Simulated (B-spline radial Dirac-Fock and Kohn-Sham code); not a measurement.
Es⁵⁺: non-radiative channels of the 2p1/2 vacancy

System: einsteinium as Es⁵⁺, configuration 1s2 2s2 2p6 3s2 3p6 3d10 4s2 4p6 4d10 4f14 5s2 5p6 5d10 5f8 6s2 6p6.

Level of theory: independent-particle rates on relativistic LDA orbitals of the hole state (multipoles up to L = 3, Coulomb Auger matrix elements, transition energies from Dirac-Fock); a radial finite-basis atomic code. Kinetic energies are configuration averages from the vacuum level; the two-hole energies are estimated from single-hole states.

```csv
transition,kinetic energy (eV),width (meV),share (%)
L2-L3M4,626.7,1310,23.3
L2-L3M5,888.9,285,5.1
L2-L3N2,3641.3,268,4.8
L2-L3N4,4308.8,270,4.8
L2-M1M2,12132.8,162,2.9
L2-M2M2,12529.7,159,2.8
L2-M2M3,13847.0,364,6.5
L2-M2M5,14735.1,217,3.9
L2-M3M4,15792.8,177,3.1
L2-M4M5,16679.7,482,8.6
```

Coster-Kronig rates are the weakest part of this model and often come out 1.5 to 2.5 times too large. The listed channels hold 66 % of the non-radiative rate. Summed by principal shells, of 5.63 eV in all: LMM 34.1 %, LLM 28.4 %, LMN 15.5 %, LLN 12.5 %, LMO 3.5 %, LLO 2.8 %.

Values without a named source are computed, but for edge energies of neutral atoms, which are taken from tables.
